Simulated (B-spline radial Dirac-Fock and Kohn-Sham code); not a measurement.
## Rn⁴⁰⁺: scattering cross sections and density moments

System: Rn⁴⁰⁺, [Kr] 4d10.

These are calculated numbers from an atomic code on a B-spline grid; the model is relativistic Hartree-Fock (Dirac-Fock) wave functions, averaged over the configuration.

| Item | Value |
| --- | --- |
| Sum of ⟨r⟩ | 9.592 bohr |
| Sum of ⟨r²⟩ | 3.051 bohr² |
| Sum of ⟨1/r⟩ | 636.59 per bohr |
| Langevin diamagnetic susceptibility | -2.42 × 10⁻⁶ cm³/mol |
| Lamb shielding (α²/3)Σ⟨1/r⟩ | 11300 ppm |

Coherent scattering is the Thomson cross section weighted by f₀², without anomalous dispersion; incoherent scattering is Klein-Nishina weighted by S. The Lamb formula is the non-relativistic shielding expression. Electron correlation is left out. A dash stands where the photon energy is too low for the impulse approximation behind that column.

```csv
hν (keV),coherent (b),incoherent (b),incoherent per electron (b)
2,1390,–,–
5,1303,–,–
8.0478,1164,–,–
20,623.8,7.092,0.154
30,400.2,10.28,0.223
50,206.5,13.90,0.302
500,4.045,12.68,0.276
1000,1.068,9.528,0.207
```

Incoherent scattering overtakes coherent scattering between 50 and 500 keV.
